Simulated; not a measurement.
Am+, 94 electrons, occupied as [Rn] 5f7 7s1 (the NIST ground configuration).

Calculated with a radial shooting solver on a logarithmic mesh with Libxc functionals: scalar-relativistic Kohn-Sham, PBEsol, spin-polarised, spherical densities, point nucleus; open shells are filled with parallel spins first (spin-orbit coupling, left out, can overturn this in heavy ions).

Energy parts (eV):
total: -826768.32
kinetic: 988013.42
electron-nucleus: -2107172.50
Hartree: 305818.26
exchange-correlation: -13427.51

Orbitals (lengths in bohr, moments of r in powers of bohr; <r^-3> diverges for s and p1/2; r(max) is where P^2 peaks; r(90%) holds 90 % of the orbital's charge):
orbital	occ.	eigenvalue (eV)	r(max)	r(90%)	<r^-3>	<r^2>
1s up	1	-125626.9	0.007642	0.0241	-	0.0002382
1s down	1	-125626.9	0.007642	0.0241	-	0.0002382
2s up	1	-23784.37	0.04589	0.0853	-	0.003545
2s down	1	-23784.34	0.04589	0.0853	-	0.003545
2p up	3	-19510.78	0.03962	0.0840	54550	0.003232
2p down	3	-19510.75	0.03962	0.0840	54550	0.003232
3s up	1	-6070.321	0.1302	0.207	-	0.02272
3s down	1	-6069.609	0.1302	0.207	-	0.02272
3p up	3	-4894.281	0.1339	0.218	13400	0.02472
3p down	3	-4893.535	0.1339	0.218	13400	0.02472
3d up	5	-3929.245	0.1096	0.206	1444	0.02064
3d down	5	-3928.655	0.1096	0.206	1444	0.02063
4s up	1	-1578.691	0.2894	0.434	-	0.1042
4s down	1	-1578.201	0.2894	0.434	-	0.1042
4p up	3	-1195.332	0.3111	0.475	3585	0.1228
4p down	3	-1194.907	0.3112	0.475	3584	0.1228
4d up	5	-828.7530	0.3139	0.503	354.3	0.1334
4d down	5	-828.2842	0.3139	0.503	354.2	0.1334
4f up	7	-446.5161	0.2707	0.515	80.30	0.1301
4f down	7	-445.8045	0.2708	0.515	80.30	0.1300
5s up	1	-359.7675	0.5965	0.883	-	0.4384
5s down	1	-357.4529	0.5956	0.881	-	0.4362
5p up	3	-239.6278	0.6652	1.01	877.4	0.5620
5p down	3	-236.6114	0.6637	1.00	886.4	0.5584
5d up	5	-118.4039	0.7483	1.20	71.31	0.7749
5d down	5	-114.7158	0.7455	1.20	72.26	0.7698
6s up	1	-58.4490	1.262	1.96	-	2.133
6s down	1	-54.6863	1.267	1.99	-	2.174
6p up	3	-30.1927	1.523	2.51	135.7	3.382
6p down	3	-27.2485	1.540	2.56	128.2	3.501
5f up	7	-10.0247	0.9596	2.17	7.273	2.210
7s up	1	-9.5240	3.205	5.24	-	14.81
7s down	0	-7.9366	3.287	5.36	-	15.52
5f down	0	-6.2986	0.9574	2.34	6.949	2.532

The highest occupied level is 7s up at -9.524 eV. Spin moment in Bohr magnetons: 8. Summed over all electrons, <r^2> = 71.72 bohr^2, which gives a Langevin (diamagnetic) susceptibility term of -56.8 x 10^-6 cm^3/mol. The density falls to 0.001 e/bohr^3 at r = 4.49 bohr. For comparison, the ionisation energy in NIST's Atomic Spectra Database is 11.7 eV (semi-empirical). In exact Kohn-Sham theory the highest level is minus the ionisation energy, but local and semilocal functionals leave it too shallow, through self-interaction and a potential that decays too fast; potentials with the right tail come closer.

Timing: the calculation behind this took 0.39 s of wall time on one thread (processor not recorded).
